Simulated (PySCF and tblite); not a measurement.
Values are calculated unless marked as measured or tabulated.
C8H4F2O2, numbered as in [cH:1]1[cH:2][o:3][c:4](-[c:7]2[o:8][cH:9][c:10]([F:11])[cH:12]2)[c:5]1[F:6].

Conformers came from 200 starts (ETKDG and KDG, MMFF94s, GFN2-xTB); geometries are GFN2-xTB. Energies: PBE0-D3(BJ)/pcSseg-1, with GFN2-xTB thermal terms (modes under about 100 cm⁻¹ blended into free rotors). Symmetry numbers and mirror images are counted. Conformers within 2.5 kcal/mol (GFN2-xTB free energy) were kept, 7 at most. GIAO shieldings: PBE0/pcSseg-1. Shifts are against TMS (¹H), TMS (¹³C), CFCl3 (¹⁹F) at the same level. Programs: PySCF with density fitting and tblite.

Torsions listed: O3–C4–C7–O8.

```json
{"conformer": "1", "shape": "180°", "symmetry": "Cs", "E(GFN2) kcal/mol": "0.26", "E(DFT) kcal/mol": "0.00"}
{"conformer": "2", "shape": "0°", "symmetry": "Cs", "E(GFN2) kcal/mol": "0.00", "E(DFT) kcal/mol": "0.14"}
```

(1) How much do the weights at 298.15 K and the averaged shift of C7 depend on how the conformers are weighted?

Results:

(1) 
```json
{"weighting": "DFT energy with thermal terms, symmetry and mirror images (full scheme)", "1 (%)": "58", "2 (%)": "42", "δ (ppm)": "148.6", "rms dipole (D)": "2.20"}
{"weighting": "DFT energy with symmetry and mirror images", "1 (%)": "56", "2 (%)": "44", "δ (ppm)": "148.5", "rms dipole (D)": "2.20"}
{"weighting": "bare DFT energy", "1 (%)": "56", "2 (%)": "44", "δ (ppm)": "148.5", "rms dipole (D)": "2.20"}
{"weighting": "GFN2-xTB energy with symmetry and mirror images", "1 (%)": "39", "2 (%)": "61", "δ (ppm)": "148.2", "rms dipole (D)": "2.21"}
{"weighting": "GFN2-xTB free energy", "1 (%)": "41", "2 (%)": "59", "δ (ppm)": "148.3", "rms dipole (D)": "2.21"}
{"weighting": "leading conformer alone", "1 (%)": "100", "2 (%)": "0", "δ (ppm)": "149.4", "rms dipole (D)": "2.17"}
{"weighting": "equal weights", "1 (%)": "50", "2 (%)": "50", "δ (ppm)": "148.4", "rms dipole (D)": "2.20"}
{"weighting": "full scheme, search stopped after three starts", "1 (%)": "100", "2 (%)": "0", "δ (ppm)": "149.4", "rms dipole (D)": "2.17"}
```

The largest departure from the full scheme, 0.8 ppm, comes with: leading conformer alone.


Conformer gaps in pcSseg-1 on xTB geometries can be 2 kcal/mol off for S=O, P=O and other polar bonds.

The calculation behind this (16 atoms in its input) took 79 s of wall time on one thread of Arm Neoverse V1. The host was shared, so the time is rough.
